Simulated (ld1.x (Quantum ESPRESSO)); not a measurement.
## Scattering properties, TM potential for Cf (Z = 98)

californium (Cf), norm-conserving Troullier–Martins (Kleinman–Bylander form), made with ld1.x (Quantum ESPRESSO) 7.5 (PBE, scalar-relativistic). Core [Xe] 4f14 5d10 6s2, reference 5f9 6p6 6d1 7s2 7p0. Waves: 7s (bound): rc 3.15 bohr; 6p (bound): rc 2.20 bohr; 5f (bound): rc 1.00 bohr; 6d (bound): rc 3.60 bohr. Local part: the d channel. Core correction: none.

The phase is arctan(r·u′/u) with u = r·R(r), unwrapped; energies in Ry, scanned from -4 to 5 Ry. A pole is an energy at which the radial function vanishes at the test radius. The pseudo phase is shifted by a multiple of π to meet the all-electron one at the reference energy, and phase errors are pseudo minus all-electron; the curves can meet again beyond the range given. Levels narrower than the energy grid can be missing from the lists of poles. Where the grid stepped over a known ghost or core level, its pole and its step of π were put in at the level’s energy. n/a: not evaluated, since a narrow level or a reset projector energy made the automatic matching unsafe.

| channel | radius (bohr) | reference energy (Ry) | poles, all-electron | poles, pseudo | unbroken range about the reference energy with phases within 0.05 rad | phase error 1 Ry above the reference energy (rad) |
| --- | --- | --- | --- | --- | --- | --- |
| s | 3.89 | -0.34 | 0.38, 4.41 | -0.67, 0.39, 3.90 | -0.6 to 2.0 | +0.006 |
| p | 3.89 | -1.99 | -1.98, 1.43 | -1.98, 1.32 | below 0.0 | +0.000 |
| d | 3.89 | -0.13 | 0.17, 3.14 | 0.17, 3.11 | below 1.2 | +0.009 |
| f | 3.89 | -0.61 | 2.09 | 2.17 | n/a | n/a |

Note: ghost state, extra bound levels that the all-electron valence spectrum of the same l lacks: s at -9.1 eV. A true bound ghost makes a file unfit for plane-wave use.

Phases in the s channel:

| E (Ry) | all-electron | pseudo |
| --- | --- | --- |
| -4.00 | 1.433 | 4.574 |
| -3.52 | 1.422 | 4.563 |
| -3.04 | 1.407 | 4.548 |
| -2.56 | 1.388 | 4.529 |
| -2.08 | 1.360 | 4.500 |
| -1.60 | 1.312 | 4.452 |
| -1.12 | 1.208 | 4.344 |
| -0.64 | 0.741 | 0.868 |
| -0.16 | -1.226 | -1.223 |
| 0.32 | -1.554 | -1.549 |
| 0.80 | -1.673 | -1.667 |
| 1.28 | -1.792 | -1.782 |
| 1.76 | -2.069 | -2.058 |
| 2.24 | -3.602 | -3.721 |
| 2.72 | -4.415 | -4.465 |
| 3.20 | -4.578 | -4.615 |
| 3.68 | -4.649 | -4.687 |
| 4.16 | -4.694 | -4.742 |
| 4.64 | -4.728 | -4.806 |

The calculation behind this took 6.3 s of wall time on one thread (processor not recorded).
